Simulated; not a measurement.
Consider the substitution at a C–C bond: `BCC=O` + `B[SeH]` → `B[Se]C=O` + `BC`.

Calculated with an electronic-structure code (gas phase, PBE0-D4/def2-TZVP geometries, no zero-point term in ΔE). CBS: MP2 limit from def2 TZ/QZ plus the TZ coupled-cluster correction, frozen cores. This one scheme is used for every species. DFT in def2-TZVPP. For Se outer-core shells are correlated without core-valence functions, which leaves a few kJ/mol of doubt a bond. Scalar relativity is left out up to krypton. One conformer a species, not always the lowest.

Problem. Is it downhill or uphill in electronic energy at CCSD(T)/CBS, and by how much? (Estimate.)

Solution. Computed: Downhill: ΔE = -0.04 eV.

Problem. What do these levels give: revPBE-D4, BHLYP-D4, ωB97X-V, B2PLYP, PBE, r2SCANh, BHLYP, CCSD/def2-SVP, CCSD(T)/def2-SVP, HF/def2-QZVPP, SCS-MP2/def2-QZVPP, CCSD/CBS(def2)? (Best estimate.)

Solution. Computed: revPBE-D4 -0.18, BHLYP-D4 0.00, ωB97X-V 0.00, B2PLYP -0.09, PBE -0.15, r2SCANh -0.10, BHLYP 0.02, CCSD/def2-SVP 0.13, CCSD(T)/def2-SVP 0.09, HF/def2-QZVPP 0.15, SCS-MP2/def2-QZVPP -0.05, CCSD/CBS(def2) 0.01 eV.

Largest T1 diagnostic among the species: 0.016.

From r2SCAN to r2SCAN0 (25 % exact exchange), in def2-TZVPP and without D4, ΔE moves by +0.08 eV. Leaving LDA and LC-ωPBE aside and taking each functional with its dispersion term where it has one, the values, not all of them listed here, spread over 0.19 eV, from BLYP-D4 to BHLYP-D4. LDA lies +0.07 eV from PBE without D4.

Wall-clock times of runs on species here (5 to 9 atoms): revPBE-D4/def2-TZVPP single point (4 runs), 1 to 2.9 s each on 2 threads; CCSD(T)/def2-QZVPP single point (2 runs), 6.5 s to 3.2 min each on 2 threads, plus one NVIDIA H100 GPU for one of the runs. They ran on Arm Neoverse V1 or Arm Neoverse V2 (where recorded). Some hosts and some GPUs were shared, and the program was a development build.
